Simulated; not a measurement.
The numbers below are computed, except where a source is named.
All-electron atom: Db in [Rn] 5f12.5 6d5 7s1.5 (fractional occupations, a model configuration). Level of theory: scalar-relativistic Kohn-Sham, BLYP, spin-polarised, spherical densities, point nucleus; open shells are filled with parallel spins first (spin-orbit coupling, left out, can overturn this in heavy ions) (a radial shooting solver on a logarithmic mesh with Libxc functionals).

Local quantities along the radius. ELF = 1/(1 + alpha^2) is the electron localisation function; alpha = (tau - tau_W)/tau_unif compares the Pauli kinetic energy density with that of the uniform gas (summed over spins); 4 pi r^2 rho is in e/bohr; r v_xc is r times the local exchange-correlation potential of spin up (hartree bohr). tau is taken from the large components.

r (bohr)     ELF    alpha  4 pi r^2 rho   r v_xc
0.0005596  1.000  0.01267         24.79  -0.1562
0.0007707  1.000  0.01532         35.68  -0.1776
0.001053   1.000  0.01901         50.04  -0.2043
0.00145    0.999  0.02475         69.12  -0.2385
0.001997   0.999  0.03412         92.39  -0.2800
0.002728   0.997  0.05016         117.4  -0.3265
0.003757   0.993  0.08203         141.4  -0.3778
0.005173   0.978   0.1515         157.3  -0.4281
0.007068   0.911   0.3125         159.1  -0.4699
0.009733   0.668   0.7054         147.4  -0.5006
0.0134     0.370    1.305         136.5  -0.5265
0.01831    0.382    1.271         149.3  -0.5912
0.02522    0.645   0.7424         190.0  -0.7403
0.03473    0.749   0.5790         215.5  -0.8620
0.04744    0.536   0.9295         190.1  -0.8948
0.06534    0.358    1.340         172.0  -0.9315
0.08998    0.641   0.7476         207.9   -1.165
0.1229     0.616   0.7893         188.4   -1.236
0.1693     0.331    1.422         139.9   -1.190
0.2331     0.668   0.7058         161.8   -1.482
0.3185     0.578   0.8543         112.7   -1.427
0.4386     0.320    1.458         61.56   -1.257
0.604      0.642   0.7460         59.38   -1.484
0.8318     0.490    1.020         37.02   -1.395
1.136      0.478    1.045         20.20   -1.296
1.565      0.512   0.9754         9.934   -1.205
2.155      0.438    1.133         4.263   -1.079
2.944      0.446    1.115         1.879  -0.9295
4.054      0.322    1.452        0.6104  -0.7000
5.583      0.074    3.538        0.1099  -0.4769
7.628      0.004    15.87      0.009662  -0.2885
10.5       0.000    149.5     0.0003010  -0.1731

On this mesh the ELF has minima near r = 0.016, 0.065, 0.17, 0.44, 0.97 bohr, which separate the shells, and maxima near 0.035 (0.75), 0.11 (0.70), 0.27 (0.70), 0.60 (0.64), 1.3 (0.52), 2.9 (0.45).

Self-consistent cycle (total energy in hartree, residual of the potential): 1: -39518.39849, 2e+01; 2: -39522.36527, 9e+00; 3: -39520.70597, 2e+00; 4: -39519.92648, 2e-01; 5: -39519.94671, 4e-02; 6: -39519.95234, 1e-02; 7: -39519.95266, 6e-03; 8: -39519.95264, 1e-03; 9: -39519.95267, 4e-04; 10: -39519.95267, 5e-05; 11: -39519.95267, 1e-05; 12: -39519.95267, 5e-08; 13: -39519.95267, 3e-08; 14: -39519.95267, 6e-10.

Cost: the run behind this took 0.65 s of wall time on one thread (processor not recorded).
